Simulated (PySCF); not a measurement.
**How methods differ on the ionisation energy of Ra⁷⁷⁺**

Ra⁷⁷⁺ [Ne] 3s1 (2S) → Ra⁷⁸⁺ [Ne] (1S), as a difference of total energies. Computed with PySCF 2.14 in an uncontracted even-tempered set (16 s from 27 bohr⁻², ratio 2.5; 12 p from 35 bohr⁻², ratio 2.5; 4 d from 120 bohr⁻², ratio 2.7; 4 f from 190 bohr⁻², ratio 2.7), with scalar relativity by spin-free X2C-1e. Correlated levels: outer shells: 1s2 frozen; virtual orbitals above 40 to 60 times the deepest correlated orbital energy dropped. The calculations carry no spin-orbit coupling.

| method | ionisation energy (eV) |
| --- | --- |
| UHF | 10899.3 |
| MP2 (outer shells) | 10900.2 |
| SCS-MP2 (outer shells) | 10900.0 |
| CCSD (outer shells) | 10900.2 |
| CCSD(T) (outer shells) | 10900.2 |

Breit and QED terms and the two-electron picture change are absent.

For comparison: 10890 ± 120 eV (theoretical estimate listed by NIST; NIST Atomic Spectra Database, ionization energies).
